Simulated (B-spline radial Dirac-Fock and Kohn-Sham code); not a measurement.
**Photoabsorption cross section of Cf²⁺ by shell**

System: the Cf²⁺ ion, 1s2 2s2 2p6 3s2 3p6 3d10 4s2 4p6 4d10 4f14 5s2 5p6 5d10 5f10 6s2 6p6.

Model: Dirac-Hartree-Slater photoionisation with all multipoles and Dirac-Fock thresholds. Program: an atomic code on a B-spline grid.

Computed thresholds (eV): K 134954.9, L1 26039.0, L2 25127.3, L3 19925.1, M1 6787.8, M2 6373.7, M3 5145.5, M4 4505.5, M5 4268.7, N1 1840.3, N2 1649.4, N3 1316.3, N4 1015.4, N5 955.6, N6 557.6, N7 541.8, O1 441.1, O2 361.8, O3 278.8, O4 160.6, O5 148.1, O6 22.79, O7 21.06, P1 78.99, P2 53.61, P3 39.96.

| photon energy (eV) | total (b) | K (%) | L (%) | M (%) | N (%) | O (%) | P (%) |
| --- | --- | --- | --- | --- | --- | --- | --- |
| 150 | 5.294e+06 | – | – | – | – | 94.0 | 6.0 |
| 297 | 814800 | – | – | – | – | 88.6 | 11.4 |
| 600 | 1.488e+06 | – | – | – | 49.7 | 47.9 | 2.4 |
| 673 | 4.078e+06 | – | – | – | 83.4 | 15.9 | 0.7 |
| 1520 | 1.651e+06 | – | – | – | 86.7 | 12.7 | 0.6 |
| 4000 | 204800 | – | – | – | 83.4 | 15.6 | 1.0 |
| 13400 | 41670 | – | – | 74.4 | 20.3 | 4.7 | 0.5 |
| 15000 | 31250 | – | – | 74.3 | 20.3 | 4.8 | 0.5 |
| 27000 | 25670 | – | 73.3 | 19.7 | 5.4 | 1.3 | 0.2 |
| 40000 | 9458 | – | 74.2 | 19.1 | 5.2 | 1.3 | 0.2 |
| 67700 | 2388 | – | 74.7 | 18.6 | 5.1 | 1.3 | 0.2 |
| 80000 | 1533 | – | 74.8 | 18.6 | 5.1 | 1.3 | 0.2 |
| 126000 | 456.3 | – | 74.9 | 18.4 | 5.1 | 1.3 | 0.2 |
| 128000 | 437.6 | – | 74.9 | 18.4 | 5.1 | 1.3 | 0.2 |
